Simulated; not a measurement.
`N=C=CNB[SiH3]` + `BO` → `BOB[SiH3]` + `N=C=CN`  (ligand exchange at a B–N bond)

Gas-phase electronic energies from the program, PBE0-D4/def2-TZVP geometries. CCSD(T)/CBS is the MP2 limit (def2-TZVPP, def2-QZVPP) plus CCSD(T) − MP2 in def2-TZVPP, frozen cores. This one scheme is used for every species. DFT in def2-TZVPP. One conformer a species, not always the lowest.

Task: Is it downhill or uphill in electronic energy at CCSD(T)/CBS, and by how much? (Estimate.)

Result: The calculation gave: Uphill: ΔE = +58.0 kJ/mol.

Task: What do these levels give: PBE-D4, r2SCAN-D4, PBE0-D4, B2PLYP, MP2/def2-TZVPP, SCS-MP2/def2-TZVPP, CCSD/def2-TZVPP, CCSD(T)/def2-TZVPP, MP2/def2-QZVPP, SCS-MP2/def2-QZVPP, MP2/CBS(def2), CCSD/CBS(def2)? (An estimate is asked.)

Result: the program gave: PBE-D4 72.2, r2SCAN-D4 65.6, PBE0-D4 64.8, B2PLYP 58.2, MP2/def2-TZVPP 61.7, SCS-MP2/def2-TZVPP 55.8, CCSD/def2-TZVPP 54.3, CCSD(T)/def2-TZVPP 59.2, MP2/def2-QZVPP 60.7, SCS-MP2/def2-QZVPP 54.8, MP2/CBS(def2) 60.5, CCSD/CBS(def2) 53.1 kJ/mol.

Largest T1 diagnostic among the species: 0.016.

From PBE to PBE0 (25 % exact exchange), in def2-TZVPP and without D4, ΔE moves by −7.3 kJ/mol. In def2-TZVPP, CCSD(T) changes the Hartree–Fock value by +28.2 kJ/mol (the triples alone add +4.9 kJ/mol) and MP2 changes it by +30.6 kJ/mol.

Wall times of runs on species here (5 to 13 atoms): PBE-D4/def2-TZVPP single point (4 runs), 0.75 to 3.4 s each on 2 to 4 threads; PBE0-D4/def2-TZVP vibrational analysis (3 runs), 13 s to 2.1 min each on 2 threads. The processor was Arm Neoverse V1 (where recorded). Some hosts were shared, and the program was a development build.
